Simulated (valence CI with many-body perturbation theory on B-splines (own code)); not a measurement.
## Bh⁴⁺: electric-dipole lines

Computed by configuration interaction combined with many-body perturbation theory (CI+MBPT): three valence electrons over a frozen Dirac-Fock core [Rn] 5f14, a basis of 7 s, 7 p, 8 d, 6 f, 4 g, 1 h functions for each j, with the one-electron correlation potential Σ1 (screened to all orders), the two-electron term Σ2, the three-electron term Σ3, Breit, model QED; selected single and double excitations, second order for the rest, scaled by the run's own slope (own B-spline code, finite nucleus).

No measured spectrum was set against this ion. As an estimate, terms of the open shell hold to 2 to 4 % of their energy, and close levels can change places; different configurations can be misplaced against each other by 1,000 to 8,000 cm⁻¹. The list stops below the first excitations out of the core.

Lines 351 to 400 of 600 in falling wavelength, among levels below 214970 cm⁻¹, chosen from the strongest by gf and those to the six lowest levels. Wavelengths and rates use the calculated energies, so an error of 2000 cm⁻¹ moves a line at 874.1 Å by 1.7 % and its rate by three times that or more. Electric multipoles are in the length gauge, E1 and E2 with the static RPA response of the core. Weak lines are less certain than strong ones. Lines between different terms over intervals too small for the method are left out, as are lines whose strength nearly cancels. Where a level lies close to another of its J and parity, the split of strength between their lines is uncertain. The highest levels of a list are the least certain.

Levels are named by their leading jj configuration (3d3/2^4 stands for four electrons in 3d with j = 3/2), which in mixed levels can hold well under half, so a name can repeat and another be missing. Letters in brackets count levels of one name in rising energy.

```
λ vac (Å)                          Upper                       Lower   A (s⁻¹)  log gf  Branch %
    874.1  (6d3/2 6d5/2 7p3/2) J=5/2 [c]   (6d3/2 6d5/2^2) J=7/2 [b]  5.74e+08   -0.40      10.7
    873.0      (6d3/2 6d5/2 7p1/2) J=1/2             (6d3/2^3) J=3/2  6.53e+07   -1.83       3.0
    872.9          (6d5/2^2 7p1/2) J=9/2       (6d3/2^2 6d5/2) J=7/2  7.26e+07   -1.08       3.5
    872.2  (6d3/2 6d5/2 7p3/2) J=7/2 [c]   (6d3/2 6d5/2^2) J=7/2 [b]  2.87e+09    0.42      41.7
    871.7          (6d5/2^2 7p3/2) J=1/2             (6d5/2^3) J=3/2  3.46e+09   -0.10      50.8
    871.5     (6d5/2 7s 7p1/2) J=5/2 [b]  (6d3/2 6d5/2 7s) J=7/2 [a]  2.99e+08   -0.69      13.0
    871.5      (6d5/2^2 7p3/2) J=7/2 [b]  (6d3/2 6d5/2 7s) J=7/2 [b]  8.26e+07   -1.12       1.3
    871.3  (6d3/2 6d5/2 7p3/2) J=3/2 [d]  (6d3/2 6d5/2 7s) J=3/2 [a]  9.58e+08   -0.36      16.7
    870.9     (6d3/2 6d5/2 7p3/2) J=11/2      (6d3/2 6d5/2^2) J=11/2  3.92e+08   -0.27      10.5
    869.2  (6d3/2 6d5/2 7p3/2) J=1/2 [b]  (6d3/2 6d5/2 7s) J=3/2 [a]  9.45e+08   -0.67      21.0
    868.5     (6d5/2 7s 7p3/2) J=5/2 [a]          (6d3/2 7s^2) J=3/2  3.05e+08   -0.68       5.6
    868.4     (6d3/2 7s 7p3/2) J=5/2 [a]  (6d3/2 6d5/2 7s) J=5/2 [b]  1.69e+09    0.06      31.1
    867.0     (6d3/2 7s 7p1/2) J=3/2 [b]   (6d3/2^2 6d5/2) J=5/2 [a]  9.07e+07   -1.39       3.6
    866.2  (6d3/2 6d5/2 7p3/2) J=7/2 [a]       (6d3/2 6d5/2^2) J=9/2  3.54e+08   -0.50       6.3
    865.8          (6d3/2^2 7p3/2) J=5/2       (6d3/2^2 6d5/2) J=7/2  1.54e+09    0.02      23.9
    865.1      (6d3/2^2 7p3/2) J=3/2 [b]   (6d3/2^2 6d5/2) J=5/2 [b]  2.28e+09    0.01      39.1
    864.9          (6d3/2^2 7p3/2) J=7/2       (6d3/2^2 6d5/2) J=7/2  4.56e+08   -0.39       8.3
    864.3         (6d5/2 7s 7p3/2) J=9/2          (6d5/2^2 7s) J=9/2  2.59e+08   -0.54      14.1
    864.0     (6d5/2 7s 7p3/2) J=7/2 [a]          (6d5/2^2 7s) J=7/2  1.38e+08   -0.91       2.1
    862.7     (6d3/2 7s 7p3/2) J=5/2 [a]  (6d3/2 6d5/2 7s) J=3/2 [b]  4.26e+08   -0.54       7.8
    861.9          (6d5/2^2 7p1/2) J=3/2       (6d3/2^2 6d5/2) J=1/2  1.53e+07   -2.17       0.6
    861.8          (6d5/2^2 7p1/2) J=5/2       (6d3/2^2 6d5/2) J=7/2  1.30e+07   -2.06       0.7
    860.7      (6d3/2^2 7p3/2) J=3/2 [a]       (6d3/2^2 6d5/2) J=3/2  1.58e+09   -0.15      23.6
    859.1          (6d3/2^2 7p3/2) J=1/2       (6d3/2^2 6d5/2) J=1/2  7.70e+08   -0.77       9.8
    857.2     (6d5/2 7s 7p3/2) J=5/2 [b]          (6d5/2^2 7s) J=3/2  2.93e+08   -0.71       2.4
    856.8     (6d3/2 7s 7p3/2) J=3/2 [a]  (6d3/2 6d5/2 7s) J=5/2 [b]  1.16e+09   -0.29      32.3
    856.8             (7s^2 7p1/2) J=1/2  (6d3/2 6d5/2 7s) J=3/2 [c]  1.30e+09   -0.54      36.3
    856.0     (6d5/2 7s 7p3/2) J=3/2 [b]          (6d5/2 7s^2) J=5/2  3.94e+09    0.24      33.4
    855.5     (6d3/2 7s 7p3/2) J=3/2 [b]      (6d5/2^2 7s) J=5/2 [a]  1.09e+09   -0.32      11.4
    854.9  (6d3/2 6d5/2 7p3/2) J=9/2 [a]   (6d3/2 6d5/2^2) J=7/2 [a]  1.13e+08   -0.91       2.5
    854.4      (6d5/2^2 7p3/2) J=5/2 [b]  (6d3/2 6d5/2 7s) J=7/2 [b]  4.97e+08   -0.49      12.9
    854.3  (6d3/2 6d5/2 7p3/2) J=7/2 [a]   (6d3/2^2 6d5/2) J=5/2 [b]  3.02e+08   -0.58       5.4
    853.5  (6d3/2 6d5/2 7p3/2) J=9/2 [b]      (6d3/2 6d5/2^2) J=11/2  3.69e+09    0.61      51.9
    852.8         (6d3/2 7s 7p3/2) J=7/2  (6d3/2 6d5/2 7s) J=5/2 [b]  1.50e+08   -0.88       4.2
    852.6  (6d3/2 6d5/2 7p3/2) J=3/2 [a]   (6d3/2^2 6d5/2) J=5/2 [b]  1.78e+08   -1.11       3.9
    852.6  (6d3/2 6d5/2 7p3/2) J=5/2 [d]   (6d3/2 6d5/2^2) J=7/2 [b]  2.11e+08   -0.86       4.3
    851.2     (6d3/2 7s 7p3/2) J=3/2 [a]  (6d3/2 6d5/2 7s) J=3/2 [b]  6.01e+08   -0.58      16.8
    850.9     (6d5/2 7s 7p3/2) J=5/2 [a]      (6d5/2^2 7s) J=5/2 [b]  2.50e+09    0.21      45.7
    850.8          (6d5/2^2 7p3/2) J=9/2             (6d5/2^3) J=9/2  3.23e+09    0.54      58.5
    849.9  (6d3/2 6d5/2 7p3/2) J=5/2 [b]  (6d3/2 6d5/2 7s) J=7/2 [a]  7.98e+08   -0.29      16.8
    849.6  (6d3/2 6d5/2 7p3/2) J=1/2 [a]       (6d3/2 6d5/2^2) J=3/2  1.22e+09   -0.58      23.3
    848.9  (6d3/2 6d5/2 7p3/2) J=5/2 [c]       (6d3/2 6d5/2^2) J=5/2  1.85e+08   -0.92       3.4
    848.3  (6d3/2 6d5/2 7p3/2) J=3/2 [c]       (6d3/2 6d5/2^2) J=5/2  5.94e+08   -0.59       9.6
    847.8     (6d5/2 7s 7p3/2) J=3/2 [b]          (6d5/2^2 7s) J=1/2  1.07e+09   -0.34       9.1
    847.5          (6d5/2^2 7p1/2) J=5/2       (6d3/2^2 6d5/2) J=3/2  3.06e+07   -1.70       1.6
    847.4  (6d3/2 6d5/2 7p3/2) J=5/2 [a]   (6d3/2 6d5/2^2) J=7/2 [a]  2.56e+09    0.22      42.6
    846.3         (6d5/2 7s 7p3/2) J=1/2          (6d5/2^2 7s) J=3/2  4.63e+08   -1.00      17.6
    846.2  (6d3/2 6d5/2 7p3/2) J=7/2 [a]   (6d3/2 6d5/2^2) J=7/2 [a]  7.98e+08   -0.16      14.2
    845.9     (6d3/2 7s 7p3/2) J=1/2 [a]  (6d3/2 6d5/2 7s) J=3/2 [b]  1.83e+09   -0.41      55.4
    845.7     (6d3/2 7s 7p1/2) J=3/2 [a]             (6d3/2^3) J=3/2  1.83e+07   -2.11       1.4
```

Cost: the run behind this took 1.8 min on one thread of Intel Xeon at 2.3 GHz. The host was shared with other jobs, which can slow a run.
